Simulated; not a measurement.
The same hydrogenolysis along the group B, Al, Ga, In.

Calculated with an electronic-structure code (gas phase, PBE0-D4/def2-TZVP geometries, no zero-point term in ΔE). CCSD(T)/CBS adds triple-zeta CCSD(T) − MP2 to the extrapolated MP2 energy (def2 sets, frozen cores). This one scheme is used for every species. DFT in def2-TZVPP. B3LYP here is the variant with VWN-RPA as its local correlation; programs differ in this. Elements past krypton have def2 core potentials. For Ga, In outer-core shells are correlated without core-valence functions, which leaves a few kJ/mol of doubt a bond. Scalar relativity is left out up to krypton. One conformer a species, not always the lowest.

```csv
reaction,CCSD(T)/CBS(def2) (kJ/mol)
`BOCC` + H₂ → `BOC` + CH₄,-54
`CC[O][AlH2]` + H₂ → `C[O][AlH2]` + CH₄,?
`CC[O][GaH2]` + H₂ → `C[O][GaH2]` + CH₄,-59
`CC[O][InH2]` + H₂ → `C[O][InH2]` + CH₄,-57
```

(1) Fill in the missing values. (Estimate.)

Largest T1 diagnostic: 0.017, for `C[O][InH2]`.

## Answers

(1) The calculation gave: `CC[O][AlH2]` + H₂ → `C[O][AlH2]` + CH₄: -54.1 kJ/mol.

Wall-clock times of runs on species here (2 to 11 atoms): PBE0-D4/def2-TZVPP single point (10 runs), 0.05 to 4.9 s each; PBE0-D4/def2-TZVP vibrational analysis (10 runs), 0.15 s to 5.3 min each. They ran on 2 to 4 threads of Arm Neoverse V1 or Arm Neoverse V2 (where recorded). Some hosts were shared with other jobs. The program was a development build.
